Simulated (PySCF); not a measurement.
## ECD: `C#C[Si@@H](P)[C@@H](C)OC`, C₅H₁₁OPSi

Geometry (Å), atoms numbered from 1 in this order:
```xyz
19

C     2.4339    2.5798   -1.5047
C     2.0333    1.5594   -1.0100
Si    1.4221    0.0132   -0.1898
P     1.4708    0.1563    2.0362
C    -0.4934   -0.1132   -0.3761
C    -0.9575   -1.1669   -1.3733
O    -0.8875   -0.4090    0.9605
C    -2.2293   -0.1550    1.2757
H     2.7837    3.4689   -1.9463
H     2.0947   -1.1062   -0.8738
H     2.8546    0.0773    2.1610
H     1.3202   -1.2031    2.2452
H    -0.9174    0.8598   -0.6662
H    -0.6129   -2.1513   -1.0640
H    -0.5432   -0.9421   -2.3527
H    -2.0434   -1.1911   -1.4565
H    -2.9049   -0.8431    0.7554
H    -2.5057    0.8757    1.0219
H    -2.3279   -0.3000    2.3503
```

Computed, not measured: TDDFT B3LYP/def2-SVPD circular dichroism and optical rotation, one conformer, gas phase (PySCF 2.14.0). Geometry: GFN2-xTB.

The molecule is flexible and this is one conformer; a measurement averages over conformers.

Problem. What are the CIP labels of the stereocentres?

Solution. Si3 R, C5 S.

Problem. List the lowest 8 singlet excitations with oscillator and rotatory strengths.

Solution. Rotatory strengths R in 10⁻⁴⁰ esu² cm², velocity form and length form (origin at the centre of mass); f in length form.
```csv
state,E (eV),λ (nm),f,R (velocity),R (length),main
1,5.52,225,0.073,-0.5,0.0,HOMO→LUMO 0.91
2,5.81,213,0.013,+21.8,+21.8,HOMO→LUMO+1 0.73
3,5.87,211,0.007,-17.1,-16.3,"HOMO−1→LUMO 0.56, HOMO−3→LUMO 0.23"
4,6.14,202,0.005,0.0,+0.2,"HOMO−2→LUMO 0.53, HOMO−1→LUMO+1 0.18"
5,6.35,195,0.001,-5.1,-4.7,"HOMO−3→LUMO 0.48, HOMO−1→LUMO 0.30"
6,6.36,195,0.014,+22.2,+21.7,"HOMO−2→LUMO+1 0.45, HOMO→LUMO+2 0.28"
7,6.47,192,0.006,-14.5,-14.0,"HOMO→LUMO+2 0.60, HOMO−2→LUMO+1 0.22"
8,6.50,191,0.072,+27.1,+26.1,HOMO→LUMO+3 0.71
```

For state 1 the two forms differ in sign, so the sign of R isn't settled.

Among the states computed, the strongest CD band (largest |R|) is state 8. The largest dissymmetry factor in size, g = 4R/(D+G), with D and G the electric and magnetic dipole strengths, is -0.041 for state 5 (velocity form, f = 0.001), among bands with |R| over 0.5. The mirror image has the same energies and oscillator strengths and all R with the opposite sign.

Cost: the PySCF run behind this (19 atoms in its input) needed 2.1 min of wall time on one thread of Arm Neoverse V1, with a peak memory of 1.2 GiB. The host was shared, so the time is rough.
